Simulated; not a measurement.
Consider the redistribution: `B[CH](O)[GeH3]` + `C=C1C[SiH]1[SiH3]` → `B[SiH]1CC1=C` + `O[CH]([SiH3])[GeH3]`.

Calculated with an electronic-structure code (gas phase, PBE0-D4/def2-TZVP geometries, no zero-point term in ΔE). CBS: MP2 limit from def2 TZ/QZ plus the TZ coupled-cluster correction, frozen cores. DFT in def2-TZVPP. B3LYP here is the variant with VWN-RPA as its local correlation; programs differ in this. For Ge outer-core shells are correlated without core-valence functions, which leaves a few kJ/mol of doubt a bond. Scalar relativity is left out up to krypton. Each species was taken in one conformer, which may not be the lowest.

`B[CH](O)[GeH3]`:

```xyz
11

B     0.312    0.560   -1.283
C     0.913    0.155    0.026
O     1.630   -1.020    0.147
Ge   -1.135   -0.128    0.549
H     0.239   -0.206   -2.196
H    -0.171    1.657   -1.348
H     1.168    0.917    0.769
H     1.788   -1.213    1.075
H    -0.972   -1.305    1.525
H    -1.646    1.115    1.290
H    -2.125   -0.533   -0.553
```

`C=C1C[SiH]1[SiH3]`:

Cartesian coordinates in Å:
```
C -0.276 -1.789 1.565
C 0.129 -1.088 0.522
C 1.429 -0.614 -0.052
Si -0.119 -0.092 -0.989
Si -0.860 2.095 -0.758
H -1.329 -1.981 1.745
H 0.429 -2.204 2.282
H 2.069 -1.371 -0.501
H 1.987 0.126 0.519
H -0.413 -0.807 -2.255
H -0.350 2.956 -1.859
H -2.346 2.159 -0.761
H -0.351 2.611 0.540
```

`B[SiH]1CC1=C`:

Z-matrix (Å, degrees):
```
Si
C 1 1.910
C 1 1.858 2 45.9
B 1 1.960 2 117.0 3 97.2
H 1 1.482 2 114.7 3 -102.3
H 2 1.087 1 118.2 3 -110.4
H 2 1.088 1 115.7 3 109.4
C 3 1.318 1 150.4 2 178.6
H 4 1.194 1 124.2 2 166.8
H 4 1.195 1 117.0 2 -15.3
H 8 1.089 3 121.3 1 -179.0
H 8 1.084 3 121.7 1 1.5
```

`O[CH]([SiH3])[GeH3]`:

Cartesian coordinates in Å:
```
O -1.246 -1.159 -0.556
C -0.597 0.060 -0.188
Si 0.929 0.387 -1.248
Ge -0.166 -0.098 1.732
H -1.461 -1.126 -1.493
H -1.284 0.916 -0.271
H 1.990 -0.615 -0.969
H 1.457 1.755 -0.997
H 0.535 0.271 -2.683
H -1.458 -0.336 2.528
H 0.495 1.212 2.198
H 0.806 -1.268 1.946
```

```json
{"level": "B3LYP-D4", "ΔE (kJ/mol)": "50.6"}
{"level": "PBE", "ΔE (kJ/mol)": "63.6"}
```

(1) What does CCSD(T)/CBS give? (An estimate is asked.)

Largest T1 diagnostic among the species: 0.016.

Results:

(1) The program gave: +47.8 kJ/mol. The listed levels differ from it by 2.8, 15.8 kJ/mol.

In def2-TZVPP, CCSD(T) changes the Hartree–Fock value by +16.6 kJ/mol (the triples alone add +3.0 kJ/mol) and MP2 changes it by +18.5 kJ/mol.

CCSD(T)/CBS has its own doubt, a few kJ/mol and more with outer-core shells, so smaller differences from it don't rank the levels.

Wall times of runs on species here (11 to 13 atoms): PBE0-D4/def2-TZVPP single point (4 runs), 1.8 to 6.5 s each; B3LYP-D4/def2-TZVPP single point (4 runs), 2.3 to 9.5 s each; PBE0-D4/def2-TZVP relaxation (4 runs), 23 to 69 s each; CCSD(T)/def2-TZVPP single point (4 runs), 37 s to 6.5 min each; PBE0-D4/def2-TZVP vibrational analysis (2 runs), 2 to 2.5 min each. They ran on 4 threads of various Arm Neoverse and Intel Xeon processors (where recorded). Some hosts were shared, and the program was a development build.
